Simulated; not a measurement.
The same ligand exchange along the group B, Al, Ga, In.

Gas-phase electronic energies from the program, PBE0-D4/def2-TZVP geometries. CBS: MP2 limit from def2 TZ/QZ plus the TZ coupled-cluster correction, frozen cores. This one scheme is used for every species. Functionals use def2-TZVPP. def2 core potentials past Kr. For Ga, In outer-core shells are correlated without core-valence functions, which leaves a few kJ/mol of doubt a bond. Scalar relativity is left out up to krypton. Each species was taken in one conformer, which may not be the lowest.

| reaction | revPBE-D4 (kJ/mol) | CCSD/CBS(def2) (kJ/mol) | ωB97M-V (kJ/mol) | PBE-D4 (kJ/mol) |
| --- | --- | --- | --- | --- |
| `[SiH3]B(Cl)Cl` + `N=C=O` → `O=C=NB(Cl)Cl` + SiH₄ | -107 | -111 | -117 | -105 |
| `[SiH3][Al]([Cl])[Cl]` + `N=C=O` → `O=C=[N][Al]([Cl])[Cl]` + SiH₄ | -105 | -130 | -129 | -101 |
| `[SiH3][Ga]([Cl])[Cl]` + `N=C=O` → `O=C=[N][Ga]([Cl])[Cl]` + SiH₄ | -21 | -42 | -37 | -16 |
| `[SiH3][In]([Cl])[Cl]` + `N=C=O` → `O=C=[N][In]([Cl])[Cl]` + SiH₄ | 14 | -6 | 1 | 20 |

(1) Give the CCSD(T)/CBS values in the same order. (An estimate is asked.)

Largest T1 diagnostic: 0.018, for `N=C=O`.

## Answers

(1) Computed: -110, -127, -40, -5 kJ/mol.

Wall-clock times of runs on species here: PBE0-D4/def2-TZVP vibrational analysis (10 runs), 9 s to 3.5 min each. They ran on 2 to 4 threads of various AMD EPYC and Arm Neoverse processors (where recorded), plus one NVIDIA H100 GPU for one of the runs. Some shared hosts and GPUs; development build.
